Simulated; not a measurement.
Reaction (ligand exchange at a B–N bond): `NBNC=O` + HBr → `NBBr` + `NC=O`

Program: an electronic-structure code. Geometries: PBE0-D4/def2-TZVP. ΔE: electronic, gas phase. CBS: MP2 limit from def2 TZ/QZ plus the TZ coupled-cluster correction, frozen cores. This one scheme is used for every species. Functionals use def2-TZVPP. B3LYP here is the variant with VWN-RPA as its local correlation; programs differ in this. For Br outer-core shells are correlated without core-valence functions, which leaves a few kJ/mol of doubt a bond. Scalar relativity is left out up to krypton. Each species was taken in one conformer, which may not be the lowest.

`NBNC=O`:

```xyz
10

N    -0.308   -1.725    0.688
B    -0.083   -0.714   -0.249
N     0.079    0.653    0.188
C     0.304    1.740   -0.620
O     0.402    1.720   -1.817
H    -0.369   -1.589    1.682
H    -0.424   -2.682    0.408
H    -0.025   -0.968   -1.408
H     0.031    0.884    1.169
H     0.392    2.681   -0.041
```

HBr:

Z-matrix (Å, degrees):
```
Br
H 1 1.420
```

`NBBr`:

Cartesian coordinates in Å:
```
N 0.339 -0.574 -0.407
B -0.418 0.326 0.316
Br 0.357 2.013 0.848
H -0.027 -1.462 -0.703
H 1.292 -0.401 -0.681
H -1.543 0.097 0.627
```

`NC=O`:

Z-matrix (Å, degrees):
```
N
C 1 1.351
H 1 1.003 2 121.3
H 1 1.006 2 119.3 3 -180.0
O 2 1.206 1 125.0 3 180.0
H 2 1.107 1 112.3 3 -0.0
```

```
         level  ΔE (kJ/mol)
       PBE0-D4         -7.3
         B3LYP         -3.9
     CAM-B3LYP         -0.7
CCSD/CBS(def2)         -4.1
```

**Question.** What does CCSD(T)/CBS give? (Best estimate.)

**Answer.** The program gave: -4.8 kJ/mol. The listed levels differ from it by -2.5, 0.9, 4.1, 0.7 kJ/mol.

Largest T1 diagnostic among the species: 0.016.

At CCSD(T), def2-SVP lies +11.6 kJ/mol from the extrapolated value and def2-TZVPP +2.8 kJ/mol. Leaving LDA and LC-ωPBE aside and taking each functional with its dispersion term where it has one, the values, not all of them listed here, spread over 8.4 kJ/mol, from PBE-D4 to CAM-B3LYP-D4. LDA lies +6.9 kJ/mol from PBE without D4.

CCSD(T)/CBS has its own doubt, a few kJ/mol and more with outer-core shells, so smaller differences from it don't rank the levels.

Wall times of runs on species here (2 to 10 atoms): LC-wPBE/def2-TZVPP single point (3 runs), 0.45 to 5.5 s each; PBE-D4/def2-TZVPP single point (4 runs), 0.35 to 5.5 s each; CCSD(T)/def2-SVP single point (4 runs), 0.25 to 11 s each; B3LYP-D4/def2-TZVPP single point (4 runs), 0.4 to 9 s each; PBE0-D4/def2-TZVP relaxation (4 runs), 1.9 to 46 s each; PBE0-D4/def2-TZVP vibrational analysis (4 runs), 3.5 s to 4.6 min each. They ran on 2 to 4 threads of various AMD EPYC and Arm Neoverse processors (where recorded). Some hosts were shared, and the program was a development build.
